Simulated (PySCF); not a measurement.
C₃H₁₀OSi (SMILES CCC[SiH2]O), singlet, at a GFN2-xTB geometry; PBE0/6-31G, IEF-PCM(water) (PySCF).

A correct input:

Here is a job for PySCF.
```python
from pyscf import gto, scf, dft, solvent

mol = gto.M(
    atom='''
Si    0.92981821   -0.55520579   -0.11827101
O     2.44842568   -0.04247446   -0.41206864
C    -0.22508332    0.91804409    0.23473238
C    -1.61991102    0.53586770    0.72371149
C    -2.40107476   -0.26098175   -0.31161516
H     0.91588721   -1.45269289    1.04378361
H     0.64226943   -1.24492447   -1.36855314
H     2.90764566    0.54570984    0.18069388
H     0.23519888    1.56509754    0.98793734
H    -0.32623773    1.52896007   -0.66568473
H    -2.17995124    1.44360433    0.96852321
H    -1.53406964   -0.05276086    1.63984946
H    -3.41197866   -0.45735748    0.03980957
H    -1.91285529   -1.21196162   -0.50823591
H    -2.46435428    0.29142184   -1.24675209
''',
    basis='6-31g',
    verbose=4,
)

mf = dft.RKS(mol)
mf.xc = 'pbe0'
mf = mf.PCM()
mf.with_solvent.method = 'IEF-PCM'
mf.with_solvent.eps = 78.3553
mf.kernel()
```

It converges to -484.62457 Eh.

Edit:
```diff
 mf.with_solvent.method = 'IEF-PCM'
-mf.with_solvent.eps = 78.3553
+mf.with_solvent.eps = 'water'
 mf.kernel()
```

Question: What happens when this is run?

Answer: Eps was given the solvent's name. The program stops before any SCF cycle: `TypeError: unsupported operand type(s) for -: 'str' and 'float'`.

Edit:
```diff
 mf.xc = 'pbe0'
-mf = mf.PCM()
-mf.with_solvent.method = 'IEF-PCM'
-mf.with_solvent.eps = 78.3553
+mf.PCM()
 mf.kernel()
```

Question: What happens when this is run?

Answer: mf.PCM() returns a new object, which wasn't kept. The run ends without an error, but with the wrong result: -484.61467 Eh against -484.62457 Eh for the correct input (6.21 kcal/mol).

Edit:
```diff
 mf = mf.PCM()
-mf.with_solvent.method = 'IEF-PCM'
+mf.with_solvent.method = 'IEFPCM-SMD'
 mf.with_solvent.eps = 78.3553
```

Question: What does the program do after this edit?

Answer: The model's name is misspelt. The program stops before any SCF cycle: `RuntimeError: Unknown implicit solvent model: IEFPCM-SMD`.
